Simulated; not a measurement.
The gradient vanishes at this geometry of H6Si3.

```xyz
9

Si     0.3430     0.8022    -0.0798
Si     2.1394    -0.3489     0.0703
Si    -1.7846    -0.1389    -0.0130
H      0.4641     2.2678    -0.2330
H      3.4959     0.2305     0.0299
H      2.1081    -1.8160     0.2250
H     -2.0121    -0.8482     1.2680
H     -2.7790     0.9531    -0.1442
H     -1.9749    -1.1016    -1.1233
```
Charge 0, spin multiplicity 1.

Task: Minimum or saddle, according to B3LYP (VWN5)-D3(BJ)/def2-TZVP, restricted?

Result: Saddle of order 2, 153i, 71i cm⁻¹. Harmonic wavenumbers (cm⁻¹): 153i, 71i, 107, 356, 398, 440, 528, 557, 560, 601, 715, 892 (the lowest ones). The lowest imaginary mode moves mainly H4, H6, H7, H9, H8. Stepping along it and relaxing lowers the energy by 5.10 kJ/mol: the bonds are kept (that point against this one: another conformation, H–Si–Si–Si torsions 19/28/101/138/177° against 0/60/180°), and the point group is then C1 (minimum). The finite-difference Hessian keeps the D3 coordination weights fixed. Another start of this set ends 35.19 kJ/mol lower than the final point ([SiH2]1[SiH2][SiH2]1; D3h).
